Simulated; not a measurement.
Results of a calculation; reference values are marked as such.
Dispersion coefficients C6 (hartree bohr^6) between ground-configuration atoms and ions, from the Casimir-Polder integral (3/pi) of alpha_A(iw) alpha_B(iw). Level of theory: scalar-relativistic Kohn-Sham, PBE, spin-unpolarised, spherical densities, finite nucleus; Fermi nuclear charge, rms radius of each element as measured or else 0.836 A^(1/3) + 0.57 fm (a radial shooting solver on a logarithmic mesh with Libxc functionals). Response by self-consistent Sternheimer equations with the Hartree and adiabatic LDA kernel, the relativistic mass of each level held fixed and spin-orbit coupling left out. For heavy and open-shell atoms this level of theory can miss by tens of per cent.

\begin{tabular}{lrrrrr}
C6 & Ag+ & Es3+ & C & P3+ & Rn \\ \hline
Ag+ & 64.66 &  &  &  &  \\
Es3+ & 56.33 & 51.56 &  &  &  \\
C & 58.96 & 47.43 & 60.55 &  &  \\
P3+ & 31.19 & 25.71 & 30.86 & 15.98 &  \\
Rn & 164.6 & 135.8 & 163.2 & 84.19 & 444.7 \\
\end{tabular}

Static polarisabilities (bohr^3): Ag+ ([Kr] 4d10) 10.82, Es3+ ([Rn] 5f10) 7.292, C ([He] 2s2 2p2) 14.73, P3+ ([Ne] 3s2) 6.432, Rn ([Rn]) 36.01. The combination rule 2 Ca Cb / ((alpha_b/alpha_a) Ca + (alpha_a/alpha_b) Cb) gives 30.69 for C-P3+, against 30.86 from the integral.

Cost: 5 timed runs behind this needed 0.21 to 1.4 s of wall time each (median 0.76 s), on one thread (processor not recorded).
